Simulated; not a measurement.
# Reading a saddle point

A first-order saddle point of Ge₂H₅Cl, singlet, PBE0-D4/def2-TZVP, with one imaginary mode of 212i cm⁻¹:

```csv
atom,x (Å),y (Å),z (Å)
Ge1,-0.0659,-0.4411,1.2150
Ge2,-0.2588,0.9268,-1.1643
Cl3,0.9503,-1.1623,-0.8225
H4,-1.0592,0.4561,-2.4246
H5,0.9251,1.6904,-1.8479
H6,-1.5918,-0.5669,1.2802
H7,0.5560,0.7927,1.8786
H8,0.5443,-1.6957,1.8854
```

Basis: def2-TZVPP and def2-QZVPP; cores frozen in the correlated methods. Filled d shells of the heavier atoms are correlated. The def2 sets are not built for correlating such inner shells, so the correlated values are less sure here. Extrapolation: Hartree–Fock as exp(−7.88 √X), correlation as X^−2.97.

**Question.** Which contacts change along the imaginary mode, and what lies on either side? (A judgement: the text doesn't fix the answer.)

**Answer.** Computed: The step is Ge₂H₅Cl ([Cl][GeH2][GeH3]) → GeH₃Cl ([Cl][GeH3]) + GeH₂ (still joined by a long Ge–Cl bond), with the molecules in contact on both sides. Shortening one way: Ge1–Cl3; lengthening the same way: Ge1–Ge2, Ge2–Cl3.
| pair | one side (Å) | saddle (Å) | other side (Å) |
| --- | --- | --- | --- |
| Ge1–Cl3 | 3.69 | 2.39 | 2.20 |
| Ge1–Ge2 | 2.42 | 2.75 | 3.49 |
| Ge2–Cl3 | 2.17 | 2.44 | 2.61 |

**Question.** Which side is lower, and how far does the saddle lie above each? (To be estimated.)

**Answer.** By the calculation: The side with Ge1–Ge2, Ge2–Cl3 short is lower by 1.657 eV; the saddle lies 2.059 eV above it and 0.402 eV above the other (CCSD(T) at an estimated basis limit (MP2 extrapolated from triple and quadruple zeta, plus CCSD(T) − MP2 in triple zeta); electronic energies).

T1 diagnostic: at most 0.013.

Losses and insertions of silylenes and their heavier kin drive the gas-phase chemistry of silicon and germanium vapour deposition.

Labels in which every atom is bracketed show which atoms are joined, not bond orders.

For scale, one of the runs: CCSD(T)/def2-TZVPP, 208 basis functions, launched by `dft run in.yaml --threads 4 --pin off --events-out ev --progress --plain --max-ram 9574MiB`. The run took 2.6 min on 4 CPU threads of an Intel Xeon (shared host), with 2.7 GiB of host memory at its peak.
